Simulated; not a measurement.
Molecular dynamics of CH₁₁FN₂Si

input.yaml

```yaml
crystal:
  periodic: [false, false, false]
  atoms:
    - { symbol: Si, position_ang: [-0.4953, 0.6608, -1.0487] }
    - { symbol: C, position_ang: [0.8231, -1.0598, -0.9053] }
    - { symbol: H, position_ang: [-1.3885, -0.0857, -1.9804] }
    - { symbol: H, position_ang: [0.1033, 1.6814, -1.8963] }
    - { symbol: "N", position_ang: [-1.6566, 0.8585, 0.2143] }
    - { symbol: H, position_ang: [0.7297, 0.773, 1.2137] }
    - { symbol: F, position_ang: [0.7242, 1.535, 0.2792] }
    - { symbol: H, position_ang: [0.4982, -0.8004, 0.4328] }
    - { symbol: "N", position_ang: [0.571, -0.4502, 1.7211] }
    - { symbol: H, position_ang: [0.8833, -1.0315, -1.9953] }
    - { symbol: H, position_ang: [1.8677, -0.9654, -0.6053] }
    - { symbol: H, position_ang: [0.4494, -2.069, -0.718] }
    - { symbol: H, position_ang: [-1.5442, 1.6157, 0.8677] }
    - { symbol: H, position_ang: [-2.6252, 0.7416, -0.024] }
    - { symbol: H, position_ang: [1.3541, -0.8342, 2.2238] }
    - { symbol: H, position_ang: [-0.2942, -0.5698, 2.2208] }
magnetization:
  spin_polarized: true
basis:
  gaussian: { orbitals: STO-3G }
hamiltonian:
  xc: hf
md:
  timestep: 0.5
  n_steps: 150
  ensemble: nve
  temperature: 600.0
  initial_velocities: maxwell_boltzmann
  seed: 403603
```

Command:

```bash
$ dft run input.yaml --threads 1 --pin off --max-ram 2048MiB --backend cpu --events-out ev --progress --plain --runs-dir out
```

It starts from a rough guess of a transition structure, not a stationary point.

Output, in part (one step line in 2, the closing report, with atoms numbered from 0):

```
md step     0: t =     0.00 fs  T =   600.0 K  F+E_penalty+E_count = -14550.55074394 eV  E_kin = 1.085784 eV  conserved = -14549.46495995 eV  (35 SCF iters)
md step     2: t =     1.00 fs  T =   561.6 K  F+E_penalty+E_count = -14550.48139507 eV  E_kin = 1.016293 eV  conserved = -14549.46510227 eV  (27 SCF iters)
md step     4: t =     2.00 fs  T =   690.6 K  F+E_penalty+E_count = -14550.71207008 eV  E_kin = 1.249788 eV  conserved = -14549.46228162 eV  (28 SCF iters)
md step     6: t =     3.00 fs  T =  1056.1 K  F+E_penalty+E_count = -14551.37876614 eV  E_kin = 1.911119 eV  conserved = -14549.46764733 eV  (27 SCF iters)
md step     8: t =     4.00 fs  T =  1449.8 K  F+E_penalty+E_count = -14552.12246848 eV  E_kin = 2.623650 eV  conserved = -14549.49881845 eV  (27 SCF iters)
md step    10: t =     5.00 fs  T =  1226.1 K  F+E_penalty+E_count = -14551.70130972 eV  E_kin = 2.218860 eV  conserved = -14549.48244943 eV  (25 SCF iters)
md step    12: t =     6.00 fs  T =  1106.9 K  F+E_penalty+E_count = -14551.48485206 eV  E_kin = 2.003102 eV  conserved = -14549.48174963 eV  (25 SCF iters)
md step    14: t =     7.00 fs  T =  1402.2 K  F+E_penalty+E_count = -14552.01899823 eV  E_kin = 2.537445 eV  conserved = -14549.48155285 eV  (25 SCF iters)
md step    16: t =     8.00 fs  T =  1673.7 K  F+E_penalty+E_count = -14552.52450508 eV  E_kin = 3.028722 eV  conserved = -14549.49578284 eV  (25 SCF iters)
md step    18: t =     9.00 fs  T =  1545.8 K  F+E_penalty+E_count = -14552.27551543 eV  E_kin = 2.797354 eV  conserved = -14549.47816105 eV  (26 SCF iters)
md step    20: t =    10.00 fs  T =  1296.4 K  F+E_penalty+E_count = -14551.81040802 eV  E_kin = 2.346017 eV  conserved = -14549.46439133 eV  (27 SCF iters)
md step    22: t =    11.00 fs  T =  1342.4 K  F+E_penalty+E_count = -14551.89297090 eV  E_kin = 2.429217 eV  conserved = -14549.46375350 eV  (27 SCF iters)
md step    24: t =    12.00 fs  T =  1681.1 K  F+E_penalty+E_count = -14552.52591483 eV  E_kin = 3.042119 eV  conserved = -14549.48379616 eV  (26 SCF iters)
md step    26: t =    13.00 fs  T =  1782.6 K  F+E_penalty+E_count = -14552.71667995 eV  E_kin = 3.225817 eV  conserved = -14549.49086329 eV  (49 SCF iters)
md step    28: t =    14.00 fs  T =  1767.7 K  F+E_penalty+E_count = -14552.66502544 eV  E_kin = 3.198916 eV  conserved = -14549.46610961 eV  (25 SCF iters)
md step    30: t =    15.00 fs  T =  1968.9 K  F+E_penalty+E_count = -14553.08557908 eV  E_kin = 3.563082 eV  conserved = -14549.52249699 eV  (25 SCF iters)
md step    32: t =    16.00 fs  T =  1567.9 K  F+E_penalty+E_count = -14552.29168277 eV  E_kin = 2.837370 eV  conserved = -14549.45431236 eV  (24 SCF iters)
md step    34: t =    17.00 fs  T =  1673.8 K  F+E_penalty+E_count = -14552.52732066 eV  E_kin = 3.028982 eV  conserved = -14549.49833844 eV  (26 SCF iters)
md step    36: t =    18.00 fs  T =  1502.9 K  F+E_penalty+E_count = -14552.19942272 eV  E_kin = 2.719778 eV  conserved = -14549.47964518 eV  (26 SCF iters)
md step    38: t =    19.00 fs  T =  1178.0 K  F+E_penalty+E_count = -14551.59612472 eV  E_kin = 2.131780 eV  conserved = -14549.46434477 eV  (27 SCF iters)
md step    40: t =    20.00 fs  T =  1134.4 K  F+E_penalty+E_count = -14551.52485044 eV  E_kin = 2.052908 eV  conserved = -14549.47194247 eV  (27 SCF iters)
md step    42: t =    21.00 fs  T =  1201.1 K  F+E_penalty+E_count = -14551.65387171 eV  E_kin = 2.173622 eV  conserved = -14549.48025016 eV  (26 SCF iters)
md step    44: t =    22.00 fs  T =  1360.4 K  F+E_penalty+E_count = -14551.91893110 eV  E_kin = 2.461841 eV  conserved = -14549.45708998 eV  (25 SCF iters)
md step    46: t =    23.00 fs  T =  1969.8 K  F+E_penalty+E_count = -14553.07362743 eV  E_kin = 3.564716 eV  conserved = -14549.50891119 eV  (25 SCF iters)
md step    48: t =    24.00 fs  T =  1880.4 K  F+E_penalty+E_count = -14552.90429585 eV  E_kin = 3.402785 eV  conserved = -14549.50151080 eV  (24 SCF iters)
md step    50: t =    25.00 fs  T =  1549.5 K  F+E_penalty+E_count = -14552.24607732 eV  E_kin = 2.804123 eV  conserved = -14549.44195475 eV  (25 SCF iters)
md step    52: t =    26.00 fs  T =  2158.1 K  F+E_penalty+E_count = -14553.41470202 eV  E_kin = 3.905416 eV  conserved = -14549.50928578 eV  (26 SCF iters)
md step    54: t =    27.00 fs  T =  2233.6 K  F+E_penalty+E_count = -14553.52539048 eV  E_kin = 4.041939 eV  conserved = -14549.48345185 eV  (26 SCF iters)
md step    56: t =    28.00 fs  T =  1992.4 K  F+E_penalty+E_count = -14553.07487005 eV  E_kin = 3.605515 eV  conserved = -14549.46935465 eV  (27 SCF iters)
md step    58: t =    29.00 fs  T =  1882.4 K  F+E_penalty+E_count = -14552.87984758 eV  E_kin = 3.406487 eV  conserved = -14549.47336081 eV  (27 SCF iters)
md step    60: t =    30.00 fs  T =  1912.1 K  F+E_penalty+E_count = -14552.92517755 eV  E_kin = 3.460215 eV  conserved = -14549.46496271 eV  (27 SCF iters)
md step    62: t =    31.00 fs  T =  2258.5 K  F+E_penalty+E_count = -14553.56881185 eV  E_kin = 4.087041 eV  conserved = -14549.48177129 eV  (26 SCF iters)
md step    64: t =    32.00 fs  T =  2421.8 K  F+E_penalty+E_count = -14553.89584409 eV  E_kin = 4.382593 eV  conserved = -14549.51325143 eV  (25 SCF iters)
md step    66: t =    33.00 fs  T =  1754.8 K  F+E_penalty+E_count = -14552.64437901 eV  E_kin = 3.175503 eV  conserved = -14549.46887586 eV  (25 SCF iters)
md step    68: t =    34.00 fs  T =  1688.6 K  F+E_penalty+E_count = -14552.52998441 eV  E_kin = 3.055755 eV  conserved = -14549.47422943 eV  (25 SCF iters)
md step    70: t =    35.00 fs  T =  2057.8 K  F+E_penalty+E_count = -14553.23443279 eV  E_kin = 3.723964 eV  conserved = -14549.51046860 eV  (26 SCF iters)
md step    72: t =    36.00 fs  T =  1614.3 K  F+E_penalty+E_count = -14552.39348001 eV  E_kin = 2.921348 eV  conserved = -14549.47213210 eV  (26 SCF iters)
md step    74: t =    37.00 fs  T =  1177.5 K  F+E_penalty+E_count = -14551.59411558 eV  E_kin = 2.130822 eV  conserved = -14549.46329351 eV  (29 SCF iters)
md step    76: t =    38.00 fs  T =  1142.8 K  F+E_penalty+E_count = -14551.52976888 eV  E_kin = 2.068045 eV  conserved = -14549.46172350 eV  (29 SCF iters)
md step    78: t =    39.00 fs  T =  1584.0 K  F+E_penalty+E_count = -14552.33798877 eV  E_kin = 2.866555 eV  conserved = -14549.47143342 eV  (28 SCF iters)
md step    80: t =    40.00 fs  T =  2098.8 K  F+E_penalty+E_count = -14553.30946241 eV  E_kin = 3.798135 eV  conserved = -14549.51132706 eV  (27 SCF iters)
md step    82: t =    41.00 fs  T =  1724.9 K  F+E_penalty+E_count = -14552.61869815 eV  E_kin = 3.121527 eV  conserved = -14549.49717113 eV  (25 SCF iters)
md step    84: t =    42.00 fs  T =  1413.3 K  F+E_penalty+E_count = -14551.99156578 eV  E_kin = 2.557509 eV  conserved = -14549.43405629 eV  (26 SCF iters)
md step    86: t =    43.00 fs  T =  2295.8 K  F+E_penalty+E_count = -14553.68302815 eV  E_kin = 4.154565 eV  conserved = -14549.52846336 eV  (26 SCF iters)
md step    88: t =    44.00 fs  T =  2219.3 K  F+E_penalty+E_count = -14553.50392549 eV  E_kin = 4.016180 eV  conserved = -14549.48774587 eV  (26 SCF iters)
md step    90: t =    45.00 fs  T =  1663.4 K  F+E_penalty+E_count = -14552.47351447 eV  E_kin = 3.010067 eV  conserved = -14549.46344769 eV  (27 SCF iters)
md step    92: t =    46.00 fs  T =  1458.8 K  F+E_penalty+E_count = -14552.09698271 eV  E_kin = 2.639903 eV  conserved = -14549.45707976 eV  (29 SCF iters)
md step    94: t =    47.00 fs  T =  1851.2 K  F+E_penalty+E_count = -14552.81566313 eV  E_kin = 3.349918 eV  conserved = -14549.46574541 eV  (28 SCF iters)
md step    96: t =    48.00 fs  T =  2478.5 K  F+E_penalty+E_count = -14553.99195223 eV  E_kin = 4.485125 eV  conserved = -14549.50682687 eV  (26 SCF iters)
md step    98: t =    49.00 fs  T =  2199.7 K  F+E_penalty+E_count = -14553.50152921 eV  E_kin = 3.980583 eV  conserved = -14549.52094592 eV  (25 SCF iters)
md step   100: t =    50.00 fs  T =  1369.9 K  F+E_penalty+E_count = -14551.89219136 eV  E_kin = 2.478939 eV  conserved = -14549.41325232 eV  (43 SCF iters)
md step   102: t =    51.00 fs  T =  2195.8 K  F+E_penalty+E_count = -14553.50199017 eV  E_kin = 3.973645 eV  conserved = -14549.52834470 eV  (25 SCF iters)
md step   104: t =    52.00 fs  T =  2337.6 K  F+E_penalty+E_count = -14553.73523612 eV  E_kin = 4.230250 eV  conserved = -14549.50498597 eV  (25 SCF iters)
md step   106: t =    53.00 fs  T =  1561.6 K  F+E_penalty+E_count = -14552.29044329 eV  E_kin = 2.826022 eV  conserved = -14549.46442124 eV  (29 SCF iters)
md step   108: t =    54.00 fs  T =  1083.7 K  F+E_penalty+E_count = -14551.41215771 eV  E_kin = 1.961030 eV  conserved = -14549.45112757 eV  (31 SCF iters)
md step   110: t =    55.00 fs  T =  1385.7 K  F+E_penalty+E_count = -14551.96729526 eV  E_kin = 2.507608 eV  conserved = -14549.45968734 eV  (28 SCF iters)
md step   112: t =    56.00 fs  T =  2151.2 K  F+E_penalty+E_count = -14553.38852622 eV  E_kin = 3.892976 eV  conserved = -14549.49555062 eV  (26 SCF iters)
md step   114: t =    57.00 fs  T =  2238.5 K  F+E_penalty+E_count = -14553.58709675 eV  E_kin = 4.050840 eV  conserved = -14549.53625725 eV  (24 SCF iters)
md step   116: t =    58.00 fs  T =  1223.0 K  F+E_penalty+E_count = -14551.63382534 eV  E_kin = 2.213119 eV  conserved = -14549.42070646 eV  (25 SCF iters)
md step   118: t =    59.00 fs  T =  1783.3 K  F+E_penalty+E_count = -14552.72948626 eV  E_kin = 3.227055 eV  conserved = -14549.50243107 eV  (25 SCF iters)
md step   120: t =    60.00 fs  T =  2420.8 K  F+E_penalty+E_count = -14553.89744290 eV  E_kin = 4.380762 eV  conserved = -14549.51668107 eV  (25 SCF iters)
md step   122: t =    61.00 fs  T =  1946.5 K  F+E_penalty+E_count = -14552.99659199 eV  E_kin = 3.522501 eV  conserved = -14549.47409078 eV  (27 SCF iters)
md step   124: t =    62.00 fs  T =  1454.7 K  F+E_penalty+E_count = -14552.08722423 eV  E_kin = 2.632504 eV  conserved = -14549.45471990 eV  (30 SCF iters)
md step   126: t =    63.00 fs  T =  1611.3 K  F+E_penalty+E_count = -14552.37405542 eV  E_kin = 2.915844 eV  conserved = -14549.45821118 eV  (29 SCF iters)
md step   128: t =    64.00 fs  T =  2295.1 K  F+E_penalty+E_count = -14553.63893657 eV  E_kin = 4.153284 eV  conserved = -14549.48565234 eV  (26 SCF iters)
md step   130: t =    65.00 fs  T =  2575.9 K  F+E_penalty+E_count = -14554.19470510 eV  E_kin = 4.661475 eV  conserved = -14549.53322988 eV  (25 SCF iters)
md step   132: t =    66.00 fs  T =  1693.3 K  F+E_penalty+E_count = -14552.51149431 eV  E_kin = 3.064213 eV  conserved = -14549.44728162 eV  (24 SCF iters)
md step   134: t =    67.00 fs  T =  1765.4 K  F+E_penalty+E_count = -14552.67984889 eV  E_kin = 3.194751 eV  conserved = -14549.48509757 eV  (24 SCF iters)
md step   136: t =    68.00 fs  T =  2269.2 K  F+E_penalty+E_count = -14553.61827668 eV  E_kin = 4.106488 eV  conserved = -14549.51178861 eV  (25 SCF iters)
md step   138: t =    69.00 fs  T =  1924.0 K  F+E_penalty+E_count = -14552.96708309 eV  E_kin = 3.481675 eV  conserved = -14549.48540825 eV  (27 SCF iters)
md step   140: t =    70.00 fs  T =  1308.9 K  F+E_penalty+E_count = -14551.82443724 eV  E_kin = 2.368593 eV  conserved = -14549.45584382 eV  (29 SCF iters)
md step   142: t =    71.00 fs  T =  1290.9 K  F+E_penalty+E_count = -14551.79301556 eV  E_kin = 2.335981 eV  conserved = -14549.45703504 eV  (29 SCF iters)
md step   144: t =    72.00 fs  T =  1872.6 K  F+E_penalty+E_count = -14552.86812346 eV  E_kin = 3.388731 eV  conserved = -14549.47939234 eV  (27 SCF iters)
md step   146: t =    73.00 fs  T =  2269.7 K  F+E_penalty+E_count = -14553.63003434 eV  E_kin = 4.107267 eV  conserved = -14549.52276688 eV  (25 SCF iters)
md step   148: t =    74.00 fs  T =  1712.5 K  F+E_penalty+E_count = -14552.55401699 eV  E_kin = 3.098959 eV  conserved = -14549.45505809 eV  (25 SCF iters)
md step   150: t =    75.00 fs  T =  1867.0 K  F+E_penalty+E_count = -14552.86881163 eV  E_kin = 3.378588 eV  conserved = -14549.49022352 eV  (43 SCF iters)
Total energy: -14552.86881163 eV, -534.8080645385 hartree
Atom 0 at    -0.818415     0.762364    -1.657189 Å, force     3.172574    -3.712419     1.539441 eV/Å
Atom 1 at     0.588547    -0.633580    -1.821425 Å, force    -0.324999     1.857941    -3.366456 eV/Å
Atom 2 at    -1.773140     0.509623    -2.647050 Å, force    -0.726046     0.073969    -0.438145 eV/Å
Atom 3 at    -0.126650     1.973886    -1.884837 Å, force    -0.218812     0.461572    -0.048969 eV/Å
Atom 4 at    -1.458415     0.601704    -0.011212 Å, force    -1.611401    -1.079636    -2.064904 eV/Å
Atom 5 at     0.948497     0.606058     1.325312 Å, force    -0.071271    -5.403254     9.207896 eV/Å
Atom 6 at     0.948800     1.033596     0.595061 Å, force     0.461653     5.477769    -8.738098 eV/Å
Atom 7 at     0.198846    -1.135766     3.231492 Å, force     2.080623     2.975094     0.389388 eV/Å
Atom 8 at     0.873111    -0.274719     3.349112 Å, force    -5.427914    -4.447110    -8.407523 eV/Å
Atom 9 at     0.991210    -0.406929    -2.823682 Å, force    -0.297131     0.041426     0.303263 eV/Å
Atom 10 at     1.484454    -0.481477    -1.239794 Å, force    -0.489905    -0.130713     1.089793 eV/Å
Atom 11 at     0.386581    -1.702104    -1.955380 Å, force    -0.714410     0.588244     1.183348 eV/Å
Atom 12 at    -1.169187     1.392353     0.489244 Å, force     1.453032     2.163906     1.906139 eV/Å
Atom 13 at    -2.470976     0.735611     0.008379 Å, force    -0.653134    -0.468979    -0.247979 eV/Å
Atom 14 at     1.672601    -0.637446     3.660033 Å, force     6.152612    -2.533712     2.531918 eV/Å
Atom 15 at     0.503680     0.273640     4.003662 Å, force    -2.785472     4.135903     5.160887 eV/Å
Dipole moment:    -0.202761     0.063791     0.513718 e Å
```

The run went to its last step. The conserved energy stayed within 4.5 meV per atom of its start (net change -1.6 meV per atom), so there is no drift, though single steps change it by up to 78 meV in the whole system, a sign of fast motions only just resolved. The system heated up, since it started high on the potential surface and ran downhill. A run of 0.075 ps of so small a system gives no equilibrium averages. The orbitals stay closed-shell, which can raise the energy where a bond breaks towards radicals; this wasn't checked here. Limits of this set-up: minimal basis.

The step under study would form Si1–F7, H6–N9, C2–H8 and break Si1–C2, H6–F7, H8–N9. These pairs go: Si1–F7 2.00 → 2.88 Å, H6–N9 1.33 → 2.21 Å, C2–H8 1.40 → 5.09 Å, Si1–C2 2.17 → 1.99 Å, H6–F7 1.21 → 0.85 Å, H8–N9 1.34 → 1.10 Å. In the last frame they stand as before the step (other bonds may differ from the relaxed reactants and products). These pairs come and go: their bonding changes 21 times, last at 72 of 75 fs, so the outcome isn't settled. It ends as CH7NSi + FH + H3N. Pairs count as bonded within 1.25 times the sum of covalent radii (0.12 Å more for H–H).

Last frame:

```xyz
16
Properties=species:S:1:pos:R:3
Si -0.818 0.762 -1.657
C 0.589 -0.634 -1.821
H -1.773 0.510 -2.647
H -0.127 1.974 -1.885
N -1.458 0.602 -0.011
H 0.949 0.606 1.325
F 0.949 1.034 0.595
H 0.199 -1.136 3.232
N 0.873 -0.275 3.349
H 0.991 -0.407 -2.824
H 1.484 -0.481 -1.240
H 0.387 -1.702 -1.955
H -1.169 1.392 0.489
H -2.471 0.736 0.008
H 1.673 -0.637 3.660
H 0.504 0.274 4.004
```

Run time: 2.3 min on 1 thread of Arm Neoverse V2 (shared host), peak memory 0.11 GiB.
